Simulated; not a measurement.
Ra26+, configuration [Kr] 4d10 4f14 5s2.

Calculated with a radial shooting solver on a logarithmic mesh with Libxc functionals: non-relativistic Kohn-Sham, LDA (Slater exchange, Perdew-Wang correlation), spin-unpolarised, spherical densities, point nucleus; relativity is left out, which matters for an element this heavy.

Energy parts (eV):
total: -620724.86
kinetic: 620572.19
electron-nucleus: -1431406.47
Hartree: 200176.00
exchange-correlation: -10066.58

Orbitals (lengths in bohr, moments of r in powers of bohr; <r^-3> diverges for s and p1/2):
| orbital | occ. | eigenvalue (eV) | <r> | <r^4> | <r^-3> | <r^2> |
|---|---|---|---|---|---|---|
| 1s | 2 | -92189.60 | 0.01720 | 3.929e-07 | - | 0.0003951 |
| 2s | 2 | -16376.98 | 0.07208 | 0.00006188 | - | 0.006085 |
| 2p | 6 | -15846.54 | 0.06080 | 0.00003842 | 24480 | 0.004471 |
| 3s | 2 | -4536.419 | 0.1800 | 0.002015 | - | 0.03689 |
| 3p | 6 | -4278.895 | 0.1708 | 0.001754 | 5495 | 0.03371 |
| 3d | 10 | -3797.135 | 0.1483 | 0.001129 | 995.4 | 0.02559 |
| 4s | 2 | -1573.599 | 0.3846 | 0.03899 | - | 0.1662 |
| 4p | 6 | -1456.414 | 0.3842 | 0.04017 | 1413 | 0.1670 |
| 4d | 10 | -1238.410 | 0.3808 | 0.04185 | 234.5 | 0.1662 |
| 4f | 14 | -938.3318 | 0.3673 | 0.04214 | 59.29 | 0.1567 |
| 5s | 2 | -758.5431 | 0.7334 | 0.4808 | - | 0.5978 |

The highest occupied level is 5s at -758.54 eV. Virial ratio -V/T = 2.00025. Summed over all electrons, <r^2> = 6.957 bohr^2, which gives a Langevin (diamagnetic) susceptibility term of -5.51 x 10^-6 cm^3/mol.

Cost: the calculation behind this took 0.09 s (wall time) on one thread (processor not recorded).
